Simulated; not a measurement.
Reactions of ClGe2H5O, SMILES `[OH][GeH]([Cl])[GeH3]`.

Program: an electronic-structure code. Geometries: PBE0-D4/def2-TZVP. ΔE: electronic, gas phase. CBS: MP2 limit from def2 TZ/QZ plus the TZ coupled-cluster correction, frozen cores. This one scheme is used for every species. DFT in def2-TZVPP. B3LYP here is the variant with VWN-RPA as its local correlation; programs differ in this. For Br, Ge outer-core shells are correlated without core-valence functions, which leaves a few kJ/mol of doubt a bond. Scalar relativity is left out up to krypton. Each species was taken in one conformer, which may not be the lowest.

```csv
reaction,HF/CBS(def2) (kJ/mol),CCSD/CBS(def2) (kJ/mol),B3LYP-D4 (kJ/mol)
`[OH][GeH]([Cl])[GeH3]` + `O[SiH2]CBr` → `[Cl][GeH2][GeH3]` + `O[SiH2]C(O)Br`,125,119,106
`[OH][GeH]([Cl])[GeH3]` + CH₃OH → `C[O][GeH]([OH])[Cl]` + GeH₄,-33,-17,-14
`[OH][GeH]([Cl])[GeH3]` + H₂O → `[OH][GeH]([OH])[GeH3]` + HCl,48,50,51
`[OH][GeH]([Cl])[GeH3]` → `[Cl][GeH]` + `[OH][GeH3]`,129,156,144
`[OH][GeH]([Cl])[GeH3]` + CH₃NH₂ → `C[NH][GeH]([OH])[Cl]` + GeH₄,-2,6,11
`[OH][GeH]([Cl])[GeH3]` + H–F → `[OH][GeH]([F])[GeH3]` + HCl,1,13,10
`[OH][GeH]([Cl])[GeH3]` + `CC(Cl)C=O` → `O=C[CH](Cl)[GeH3]` + `[CH3][GeH]([OH])[Cl]`,23,15,22
`[OH][GeH]([Cl])[GeH3]` + HBr → `[OH][GeH]([Cl])[Br]` + GeH₄,-73,-54,-54
`[OH][GeH]([Cl])[GeH3]` + `CCl` → `[OH][GeH]([Cl])[CH2]Cl` + GeH₄,42,43,48
`[OH][GeH]([Cl])[GeH3]` + `C[SiH](Cl)CCl` → `[OH][GeH]([Cl])[CH2]Cl` + `C[SiH](Cl)[GeH3]`,33,29,34
```

**Question.** Give the CCSD(T)/CBS values in the same order. (Estimate.)

**Answer.** The calculation gave: 117, -17, 50, 160, 5, 15, 14, -54, 42, 29 kJ/mol.

Largest T1 diagnostic: 0.013, for `O=C[CH](Cl)[GeH3]`.

Wall times of runs on species here (2 to 11 atoms): PBE0-D4/def2-TZVPP single point (25 runs), 0.15 to 7 s each; PBE0-D4/def2-TZVP vibrational analysis (21 runs), 0.8 s to 3.5 min each. They ran on 2 to 4 threads of various AMD EPYC, Arm Neoverse and Intel Xeon processors (where recorded). Some hosts were shared with other jobs. The program was a development build.
